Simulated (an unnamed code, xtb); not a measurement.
One start, two levels: Ge2Te2, start arrangement: centred triangle, atoms in the order Ge-Te-Ge-Te.

```xyz
4

Ge     0.0000     0.0000     0.0000
Te    -0.1309     1.8246    -1.6748
Ge    -1.9742    -0.5423     1.4000
Te     2.1051    -1.2824     0.2748
```
Charge 0, spin multiplicity 1.

With GFN2-xTB (xtb) the first stationary point (minimum) lies 48.1 kcal/mol below the start; the atoms rearrange to a network that is a twisted (dihedral 99°) chain Te–Ge–Ge–Te; point group C2.

Q: What does PBE0-D3(BJ)/def2-TZVP with def2 ECPs, restricted (unnamed code) give from the same start?

A: A different structure: the first stationary point (minimum) lies 52.2 kcal/mol below the start; the atoms rearrange to a network that is planar, 4 bonds (1 Ge with 2 neighbours, 1 Ge with 3 neighbours, 1 Te with 1 neighbour, 1 Te with 2 neighbours); point group Cs.
Bonds (Å): Ge1–Te2 2.361, Ge1–Ge3 2.449, Ge1–Te4 2.630, Ge3–Te4 2.565; angles (°): Te2–Ge1–Ge3 172.6, Te2–Ge1–Te4 126.8, Ge3–Ge1–Te4 60.5, Ge1–Ge3–Te4 63.2, Ge1–Te4–Ge3 56.2. Spin–orbit coupling is left out, which matters for heavy atoms. The multiplicity was held at 1; other spin states were not compared, and one may lie lower.
GFN2-xTB: The run left the plane of its flat start without a push: numerical noise or an electronic solution of lower symmetry broke it.
PBE0-D3(BJ): Another start of this set ends 20.3 kcal/mol lower at this level (a puckered four-ring of alternating Ge and Te with four equal bonds; C2v). Bonds are judged by distance (1.2 times the sum of covalent radii, 1.32 for bridging hydrogen, 1.5 where pieces are held stiffly; atoms across a flat four-ring of two O, N, S or halogen bridges, and doubly bridged s-block atoms, are not joined).
